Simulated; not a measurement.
Es XXIX, configuration [Xe] 4f14 5d3. Calculated with a radial shooting solver on a logarithmic mesh with Libxc functionals: non-relativistic Kohn-Sham, TPSS, spin-polarised, spherical densities, point nucleus; open shells are filled with parallel spins first (spin-orbit coupling, left out, can overturn this in heavy ions); meta-GGA in the generalised Kohn-Sham scheme; relativity is left out, which matters for an element this heavy.

Radial electron density D(r) = 4 pi r^2 rho(r):

r (bohr)   D(r) (e/bohr)   spin D(r)
0.0006734          3.503  -0.0000250
0.0007715          4.510  -0.0000322
0.0008839          5.789  -0.0000413
0.001021           7.515  -0.0000536
0.00117            9.578  -0.0000683
0.00134            12.15  -0.0000866
0.001547           15.56   -0.000111
0.001773           19.53   -0.000139
0.002031           24.36   -0.000173
0.002346           30.53   -0.000217
0.002688           37.46   -0.000266
0.003079           45.52   -0.000322
0.003556           55.27   -0.000390
0.004074           65.52   -0.000460
0.004668           76.56   -0.000534
0.00539            88.67   -0.000610
0.006176           99.93   -0.000672
0.007075           110.3   -0.000709
0.008171           119.4   -0.000692
0.009362           125.5   -0.000571
0.01073            128.7   -0.000248
0.01239            128.7    0.000527
0.01419            126.2     0.00207
0.01626            122.7     0.00514
0.01878            120.3      0.0116
0.02151            121.7      0.0232
0.02465            128.4      0.0444
0.02846            141.7      0.0843
0.03261            157.9       0.148
0.03736            173.7       0.248
0.04315            184.6       0.405
0.04943            185.7       0.604
0.05664            178.3       0.840
0.06541            166.8        1.09
0.07494            160.4        1.24
0.08585            163.7        1.22
0.09915            175.3       0.962
0.1136             183.8       0.528
0.1301             179.3       0.106
0.1503             158.6     0.00448
0.1722             135.2       0.469
0.1973             123.4        1.38
0.2278             128.3        2.26
0.261              137.6        2.33
0.2991             133.7        1.45
0.3454             108.6       0.240
0.3957             76.13      0.0773
0.4533             50.85        1.58
0.5236             38.12        4.35
0.5998             33.06        6.40
0.6872             26.69        6.53
0.7936             16.89        4.79
0.9093             8.256        2.64
1.042              2.967        1.06
1.203             0.7007       0.285
1.378             0.1226      0.0568
1.579            0.01418     0.00749
1.824          0.0008734    0.000529

D(r) has 4 maxima, at r = 0.0115, 0.0467, 0.117, 0.272 bohr, and minima at 0.0192, 0.0768, 0.202 bohr, inside which lie 1.89, 11.36, 31.13 electrons.

The run behind this took 0.25 s (wall time) on one thread (processor not recorded).
